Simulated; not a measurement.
Results of a calculation; reference values are marked as such.
Th IV, 87 electrons, occupied as [Rn] 5f1.

Level of theory: scalar-relativistic Kohn-Sham, PBE, spin-polarised, spherical densities, point nucleus; open shells are filled with parallel spins first (spin-orbit coupling, left out, can overturn this in heavy ions) (a radial shooting solver on a logarithmic mesh with Libxc functionals).

Energy parts (Ry):
| part | energy |
|---|---|
| total | -52892.6091 |
| kinetic | 61729.2028 |
| electron-nucleus | -133347.2917 |
| Hartree | 19631.6414 |
| exchange-correlation | -906.1615 |

Orbitals (lengths in bohr, moments of r in powers of bohr; <r^-3> diverges for s and p1/2; r(max) is where P^2 peaks):
orbital	occ.	eigenvalue (Ry)	<r^4>	r(max)	<r^-3>	<1/r>
1s down	1	-8090.886	2.192e-07	0.008437	-	118.3
1s up	1	-8090.886	2.192e-07	0.008437	-	118.3
2s down	1	-1501.378	0.00003037	0.04991	-	27.85
2s up	1	-1501.378	0.00003037	0.04991	-	27.85
2p down	3	-1255.948	0.00002714	0.04243	43320	23.49
2p up	3	-1255.948	0.00002714	0.04243	43320	23.49
3s up	1	-377.2589	0.001074	0.1411	-	10.28
3s down	1	-377.2537	0.001074	0.1411	-	10.28
3p up	3	-308.7699	0.001264	0.1434	10420	9.044
3p down	3	-308.7646	0.001264	0.1434	10420	9.045
3d up	5	-247.5246	0.0009742	0.1171	1179	8.413
3d down	5	-247.5206	0.0009742	0.1171	1179	8.413
4s up	1	-95.82900	0.02202	0.3148	-	4.474
4s down	1	-95.82553	0.02202	0.3148	-	4.474
4p up	3	-73.44843	0.03038	0.3356	2704	3.953
4p down	3	-73.44558	0.03038	0.3356	2704	3.953
4d up	5	-50.29638	0.03861	0.3390	277.5	3.570
4d down	5	-50.29335	0.03860	0.3390	277.5	3.570
4f up	7	-25.50777	0.04688	0.2963	61.15	3.221
4f down	7	-25.50286	0.04685	0.2963	61.15	3.221
5s up	1	-22.12555	0.4154	0.6597	-	1.994
5s down	1	-22.10777	0.4145	0.6595	-	1.995
5p up	3	-15.32236	0.6883	0.7330	616.6	1.722
5p down	3	-15.29725	0.6863	0.7327	617.8	1.723
5d up	5	-8.01947	1.486	0.8354	50.49	1.415
5d down	5	-7.98505	1.481	0.8347	50.65	1.416
6s up	1	-4.80919	9.977	1.419	-	0.8506
6s down	1	-4.76568	10.04	1.420	-	0.8494
6p up	3	-3.16733	22.06	1.687	102.5	0.6886
6p down	3	-3.13047	22.34	1.689	101.6	0.6865
5f up	1	-1.68673	18.22	1.166	4.289	0.8397
5f down	0	-1.64662	18.84	1.165	4.270	0.8369

The highest occupied level is 5f up at -22.949 eV. Summed over all electrons, <r^2> = 52.33 bohr^2, which gives a Langevin (diamagnetic) susceptibility term of -41.4 x 10^-6 cm^3/mol. For comparison, the ionisation energy in NIST's Atomic Spectra Database is 28.65 eV (measured). In exact Kohn-Sham theory the highest level is minus the ionisation energy, but local and semilocal functionals leave it too shallow, through self-interaction and a potential that decays too fast; potentials with the right tail come closer. The density falls to 0.001 e/bohr^3 at r = 3.67 bohr.

Timing: the calculation behind this needed 0.39 s on one thread (processor not recorded).
